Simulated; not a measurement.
# Molecular dynamics of CH$_{7}$Cl$_{2}$NSi

The input (input.yaml):

```yaml
crystal:
  periodic: [false, false, false]
  atoms:
    - { symbol: Si, position_ang: [-0.3994, 0.8714, 1.1146] }
    - { symbol: "N", position_ang: [-0.0581, 0.0143, -0.7966] }
    - { symbol: C, position_ang: [0.2625, -1.3984, -0.8647] }
    - { symbol: Cl, position_ang: [0.9242, 0.3212, 2.5416] }
    - { symbol: Cl, position_ang: [-1.3187, 2.6716, 1.2073] }
    - { symbol: H, position_ang: [-1.5254, -0.021, 1.4193] }
    - { symbol: H, position_ang: [0.8572, 0.9904, -0.6494] }
    - { symbol: H, position_ang: [0.9936, 1.6142, 0.1008] }
    - { symbol: H, position_ang: [-0.8074, 0.2247, -1.4479] }
    - { symbol: H, position_ang: [0.5415, -1.686, -1.8799] }
    - { symbol: H, position_ang: [-0.575, -2.0208, -0.5429] }
    - { symbol: H, position_ang: [1.1051, -1.5818, -0.2023] }
magnetization:
  spin_polarized: true
basis:
  gaussian: { orbitals: STO-3G }
hamiltonian:
  xc: b3lyp
md:
  timestep: 0.5
  n_steps: 150
  ensemble: nve
  temperature: 300.0
  initial_velocities: maxwell_boltzmann
  seed: 478028
```

Run as:

```bash
$ dft run input.yaml --threads 1 --pin off --max-ram 2048MiB --backend cpu --events-out ev --progress --plain --runs-dir out
```

It starts from a rough guess of a transition structure, not a stationary point.

Output, in part (one step line in 6, the closing report, with atoms numbered from 0):

```
md step     0: t =     0.00 fs  T =   300.0 K  F+E_penalty+E_count = -35166.42744063 eV  E_kin = 0.387780 eV  conserved = -35166.03966063 eV  (24 SCF iters)
md step     6: t =     3.00 fs  T =   398.9 K  F+E_penalty+E_count = -35166.55648237 eV  E_kin = 0.515604 eV  conserved = -35166.04087846 eV  (28 SCF iters)
md step    12: t =     6.00 fs  T =   475.8 K  F+E_penalty+E_count = -35166.65445191 eV  E_kin = 0.615081 eV  conserved = -35166.03937093 eV  (22 SCF iters)
md step    18: t =     9.00 fs  T =   634.4 K  F+E_penalty+E_count = -35166.86090784 eV  E_kin = 0.820072 eV  conserved = -35166.04083600 eV  (27 SCF iters)
md step    24: t =    12.00 fs  T =   642.3 K  F+E_penalty+E_count = -35166.87115630 eV  E_kin = 0.830259 eV  conserved = -35166.04089722 eV  (26 SCF iters)
md step    30: t =    15.00 fs  T =   481.6 K  F+E_penalty+E_count = -35166.66194588 eV  E_kin = 0.622483 eV  conserved = -35166.03946326 eV  (22 SCF iters)
md step    36: t =    18.00 fs  T =   444.8 K  F+E_penalty+E_count = -35166.61574433 eV  E_kin = 0.575009 eV  conserved = -35166.04073571 eV  (27 SCF iters)
md step    42: t =    21.00 fs  T =   420.6 K  F+E_penalty+E_count = -35166.58452753 eV  E_kin = 0.543687 eV  conserved = -35166.04084059 eV  (26 SCF iters)
md step    48: t =    24.00 fs  T =   402.2 K  F+E_penalty+E_count = -35166.55918819 eV  E_kin = 0.519829 eV  conserved = -35166.03935897 eV  (26 SCF iters)
md step    54: t =    27.00 fs  T =   690.6 K  F+E_penalty+E_count = -35166.93273341 eV  E_kin = 0.892626 eV  conserved = -35166.04010715 eV  (26 SCF iters)
md step    60: t =    30.00 fs  T =  1248.7 K  F+E_penalty+E_count = -35167.65709374 eV  E_kin = 1.614071 eV  conserved = -35166.04302273 eV  (24 SCF iters)
md step    66: t =    33.00 fs  T =  1368.6 K  F+E_penalty+E_count = -35167.81085384 eV  E_kin = 1.769014 eV  conserved = -35166.04183951 eV  (25 SCF iters)
md step    72: t =    36.00 fs  T =  1353.0 K  F+E_penalty+E_count = -35167.78960426 eV  E_kin = 1.748915 eV  conserved = -35166.04068926 eV  (26 SCF iters)
md step    78: t =    39.00 fs  T =  1586.4 K  F+E_penalty+E_count = -35168.09436353 eV  E_kin = 2.050644 eV  conserved = -35166.04371999 eV  (26 SCF iters)
md step    84: t =    42.00 fs  T =  1477.7 K  F+E_penalty+E_count = -35167.95128362 eV  E_kin = 1.910124 eV  conserved = -35166.04116004 eV  (26 SCF iters)
md step    90: t =    45.00 fs  T =  1357.6 K  F+E_penalty+E_count = -35167.79639674 eV  E_kin = 1.754803 eV  conserved = -35166.04159358 eV  (26 SCF iters)
md step    96: t =    48.00 fs  T =  1317.1 K  F+E_penalty+E_count = -35167.74480327 eV  E_kin = 1.702517 eV  conserved = -35166.04228646 eV  (26 SCF iters)
md step   102: t =    51.00 fs  T =  1396.4 K  F+E_penalty+E_count = -35167.84690486 eV  E_kin = 1.805036 eV  conserved = -35166.04186920 eV  (26 SCF iters)
md step   108: t =    54.00 fs  T =  1335.2 K  F+E_penalty+E_count = -35167.76559754 eV  E_kin = 1.725858 eV  conserved = -35166.03973914 eV  (26 SCF iters)
md step   114: t =    57.00 fs  T =  1590.3 K  F+E_penalty+E_count = -35168.10017868 eV  E_kin = 2.055616 eV  conserved = -35166.04456277 eV  (25 SCF iters)
md step   120: t =    60.00 fs  T =  1233.3 K  F+E_penalty+E_count = -35167.63331166 eV  E_kin = 1.594120 eV  conserved = -35166.03919137 eV  (25 SCF iters)
md step   126: t =    63.00 fs  T =  1128.3 K  F+E_penalty+E_count = -35167.49927766 eV  E_kin = 1.458459 eV  conserved = -35166.04081861 eV  (26 SCF iters)
md step   132: t =    66.00 fs  T =  1232.0 K  F+E_penalty+E_count = -35167.63434300 eV  E_kin = 1.592455 eV  conserved = -35166.04188846 eV  (24 SCF iters)
md step   138: t =    69.00 fs  T =  1324.2 K  F+E_penalty+E_count = -35167.75258670 eV  E_kin = 1.711602 eV  conserved = -35166.04098509 eV  (26 SCF iters)
md step   144: t =    72.00 fs  T =  1140.4 K  F+E_penalty+E_count = -35167.51367928 eV  E_kin = 1.474105 eV  conserved = -35166.03957435 eV  (27 SCF iters)
md step   150: t =    75.00 fs  T =  1206.8 K  F+E_penalty+E_count = -35167.60230912 eV  E_kin = 1.559868 eV  conserved = -35166.04244081 eV  (26 SCF iters)
Total energy: -35167.60253858 eV, -1292.3855558356 hartree
Atom 0 at    -0.045217     1.297602     1.206116 Å, force    -1.765657     0.258730     0.088101 eV/Å
Atom 1 at    -0.271176    -0.378192    -1.524551 Å, force     2.532078    -0.385274     0.789924 eV/Å
Atom 2 at     0.551293    -1.597375    -0.704122 Å, force    -2.471770     0.276451    -3.993832 eV/Å
Atom 3 at     0.914997     0.030244     2.662224 Å, force    -0.325762     1.108574     0.036666 eV/Å
Atom 4 at    -1.623249     2.905277     1.300674 Å, force     1.794156    -1.085339     0.645313 eV/Å
Atom 5 at    -0.940905     0.332054     0.672774 Å, force    -0.178324    -0.419692    -0.421709 eV/Å
Atom 6 at     0.197216    -0.204068    -2.523384 Å, force    -0.133774    -0.954006     2.002426 eV/Å
Atom 7 at     1.001915     1.805434     0.372521 Å, force     0.338917     0.288712    -0.149862 eV/Å
Atom 8 at    -1.191216    -0.762955    -1.839067 Å, force    -0.700755    -0.954557     0.105309 eV/Å
Atom 9 at     0.693187    -2.427159    -1.459080 Å, force     0.068183     0.446044     0.757980 eV/Å
Atom 10 at    -0.018246    -2.043088     0.155194 Å, force     0.278515     0.995850    -0.460660 eV/Å
Atom 11 at     1.533309    -1.216037    -0.455010 Å, force     0.564192     0.424505     0.600344 eV/Å
Dipole moment:     0.241358    -0.404337    -0.568265 e Å
```

The run went to its last step. The conserved energy stayed within 0.49 meV per atom of its start (net change -0.23 meV per atom), so the integration is sound. The system heated up, since it started high on the potential surface and ran downhill. A run of 0.075 ps of so small a system gives no equilibrium averages. The orbitals stay closed-shell, which can raise the energy where a bond breaks towards radicals; this wasn't checked here. Limits of this set-up: minimal basis.

The step under study would form Si1–H8, N2–H7 and break Si1–N2, H7–H8. These pairs go: Si1–H8 1.88 → 1.43 Å, N2–H7 1.35 → 1.12 Å, Si1–N2 2.12 → 3.21 Å, H7–H8 0.99 → 3.62 Å. In the last frame they stand as after the step (other bonds may differ from the relaxed reactants and products). It ends as CH5N + Cl2H2Si. Pairs count as bonded within 1.25 times the sum of covalent radii (0.12 Å more for H–H).

Last frame:

```xyz
12
Properties=species:S:1:pos:R:3
Si -0.045 1.298 1.206
N -0.271 -0.378 -1.525
C 0.551 -1.597 -0.704
Cl 0.915 0.030 2.662
Cl -1.623 2.905 1.301
H -0.941 0.332 0.673
H 0.197 -0.204 -2.523
H 1.002 1.805 0.372
H -1.191 -0.763 -1.839
H 0.693 -2.427 -1.459
H -0.018 -2.043 0.155
H 1.533 -1.216 -0.455
```

Time of the run: 3.9 min on 1 thread of AMD EPYC 9R45 96-Core Processor (Zen 5), on a shared host, peak memory 0.19 GiB.
